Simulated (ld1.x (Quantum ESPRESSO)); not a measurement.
# Reading a pseudo-wave (At (Z = 85))

Columns: radius, all-electron u(r) and pseudo u(r) of the 6p shell (level -6.67 eV) of astatine in the configuration [Xe] 4f14 5d10 6s2 6p5; PBE, scalar-relativistic, TM semilocal scheme, ld1.x (Quantum ESPRESSO) 7.5.

| r (bohr) | all-electron | pseudo |
| --- | --- | --- |
| 0.113 | -0.1467 | 0.0024 |
| 0.225 | 0.1101 | 0.0095 |
| 0.338 | 0.1952 | 0.0217 |
| 0.450 | -0.0117 | 0.0392 |
| 0.563 | -0.2277 | 0.0627 |
| 0.675 | -0.3278 | 0.0923 |
| 0.788 | -0.3112 | 0.1292 |
| 0.900 | -0.2152 | 0.1731 |
| 1.013 | -0.0775 | 0.2249 |
| 1.125 | 0.0706 | 0.2832 |
| 1.238 | 0.2133 | 0.3476 |
| 1.350 | 0.3386 | 0.4146 |
| 1.463 | 0.4447 | 0.4818 |
| 1.575 | 0.5290 | 0.5441 |
| 1.688 | 0.5942 | 0.5989 |
| 1.800 | 0.6411 | 0.6421 |
| 1.913 | 0.6729 | 0.6730 |
| 2.025 | 0.6913 | 0.6913 |
| 2.138 | 0.6989 | 0.6989 |
| 2.250 | 0.6975 | 0.6975 |
| 2.363 | 0.6889 | 0.6889 |
| 2.475 | 0.6748 | 0.6748 |
| 2.588 | 0.6561 | 0.6561 |
| 2.700 | 0.6344 | 0.6344 |
| 2.813 | 0.6102 | 0.6102 |
| 2.925 | 0.5846 | 0.5846 |

Question: How many radial nodes do the two functions have?

Answer: The all-electron 6p function has n − l − 1 = 4 (the table is too coarse to show those close to the nucleus); the pseudo-wave has 0, since the states of the same l below it are removed with the core.

Question: At about which radius was the pseudo-wave matched?

Answer: 2.10 bohr. The columns agree to 0.0005 from 1.91 bohr on; several derivatives are matched, so the curves merge somewhat inside the radius.

Question: Where does each function peak?

Answer: Outermost all-electron maximum near 2.14 bohr, pseudo maximum near 2.14 bohr (to the table’s step).

Question: Is the pseudo-wave norm-conserving?

Answer: Yes: the TM semilocal scheme keeps the norm inside the radius equal to the all-electron one, which fixes the energy derivative of the logarithmic derivative at the level.

Run time: the run behind this took 1.5 s of wall time on one thread (processor not recorded).
